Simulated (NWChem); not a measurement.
# C₄H₄N₂; SMILES C=C=C(N)C#N

```xyz
10

C      0.8394    -2.2729    -0.0142
C      0.2432    -1.1129     0.0192
C     -0.3630     0.0627     0.0047
N     -1.7621     0.2714    -0.0689
C      0.4397     1.2578    -0.0188
N      1.0753     2.2319    -0.0092
H      1.1594    -2.7820     0.8954
H      1.0526    -2.7840    -0.9538
H     -2.2829    -0.5804     0.1132
H     -2.0778     1.0159     0.5464
```
Atoms are numbered in this order, from 1.

Results from NWChem. Coordinates come from a B3LYP/6-31G* (spherical d) optimisation. Total energies of different functionals are on different scales.

```
level                                  energy (Ha)  highest occupied level (eV)  orbital gap (eV)  dipole (D)
-------------------------------------  -----------  ---------------------------  ----------------  ----------
PBE/def2-TZVP                            -264.0282                        -5.77              3.80        4.48
B3LYP/def2-TZVP                          -264.3558                        -6.74              5.49        4.56
LDA (Slater exchange, VWN5)/def2-TZVP    -262.0491                        -5.93              3.71        4.61
PW6B95/def2-TZVP                         -264.6819                        -7.04              6.10        4.54
Hartree-Fock/def2-TZVP                   -262.7141                        -9.60             12.30        4.83
```
